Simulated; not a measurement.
Exchange energies: the exact (Fock) value of the Kohn-Sham orbitals and density-functional approximations, as 100 (|E| - |E exact|)/|E exact|, negative where the magnitude is too small. Species: Mg [Ne] 3s2; Sb4+ [Kr] 4d10 5s1; Rn45+ [Kr] 4d5; Am [Rn] 5f7 7s2. All-electron calculation, non-relativistic Kohn-Sham, PBE, spin-polarised, spherical densities, point nucleus. Program: a radial shooting solver on a logarithmic mesh with Libxc functionals. Every spin shell is full or empty, so the densities are truly spherical. Functionals are evaluated on that one density, not self-consistently.

\begin{tabular}{lrrrr}
functional & Mg & Sb4+ & Rn45+ & Am \\ \hline
exact (hartree) & -15.9554 & -162.684 & -302.915 & -454.764 \\
LDA & -8.53 & -4.86 & -4.55 & -3.51 \\
PBE & -0.37 & -0.45 & -0.41 & -0.33 \\
PBEsol & -3.58 & -2.28 & -2.11 & -1.67 \\
revPBE & +0.13 & -0.31 & -0.26 & -0.25 \\
RPBE & +0.31 & -0.26 & -0.21 & -0.22 \\
PW91 & +0.04 & -0.04 & -0.01 & +0.05 \\
SOGGA & -3.63 & -2.30 & -2.13 & -1.68 \\
B86b & +0.30 & -0.03 & -0.01 & -0.01 \\
TPSS & +0.46 & -0.31 & -0.37 & -0.46 \\
revTPSS & -0.16 & -0.94 & -0.94 & -0.88 \\
r2SCAN & +0.15 & -0.12 & -0.18 & -0.22 \\
Tao-Mo & +0.19 & -0.83 & -0.83 & -0.82 \\
MVS & -0.10 & +0.07 & 0.00 & +0.04 \\
\end{tabular}

Timing: 4 timed runs behind this needed 0.11 to 0.29 s of wall time each, on one thread (processor not recorded).
